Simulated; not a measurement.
The numbers below are computed, except where a source is named.
At-, configuration [Rn].

Code: a radial shooting solver on a logarithmic mesh with Libxc functionals. Model: scalar-relativistic Kohn-Sham, PBEsol, spin-polarised, spherical densities, finite nucleus; Fermi nuclear charge, rms radius 5.5391 fm; Watson sphere of charge +1 and radius 4.49 bohr.

Energy parts (hartree; the electron-nucleus part includes the sphere):
| part | energy |
|---|---|
| total | -22873.2673 |
| kinetic | 26088.1488 |
| electron-nucleus | -57298.9133 |
| Hartree | 8742.8742 |
| exchange-correlation | -405.3770 |

Orbitals (lengths in bohr, moments of r in powers of bohr):
| orbital | occ. | eigenvalue (hartree) | <r^4> |
|---|---|---|---|
| 1s | 2 | -3521.426 | 2.957e-07 |
| 2s | 2 | -638.4183 | 0.00004201 |
| 2p | 6 | -543.2833 | 0.00003571 |
| 3s | 2 | -155.7084 | 0.001497 |
| 3p | 6 | -128.7037 | 0.001699 |
| 3d | 10 | -102.3410 | 0.001305 |
| 4s | 2 | -36.59860 | 0.03190 |
| 4p | 6 | -27.74969 | 0.04315 |
| 4d | 10 | -17.87725 | 0.05662 |
| 4f | 14 | -7.07407 | 0.08091 |
| 5s | 2 | -6.77264 | 0.6894 |
| 5p | 6 | -4.21691 | 1.189 |
| 5d | 10 | -1.38109 | 3.440 |
| 6s | 2 | -0.64985 | 30.60 |
| 6p | 6 | -0.20442 | 145.6 |

The highest occupied level is 6p at -5.562 eV. Summed over all electrons, <r^2> = 91.58 bohr^2, which gives a Langevin (diamagnetic) susceptibility term of -72.5 x 10^-6 cm^3/mol. The electron density at the nucleus is 3.802e+06 e/bohr^3 (large components only).

Time and hardware: the run behind this took 0.49 s of wall time on one thread (processor not recorded).
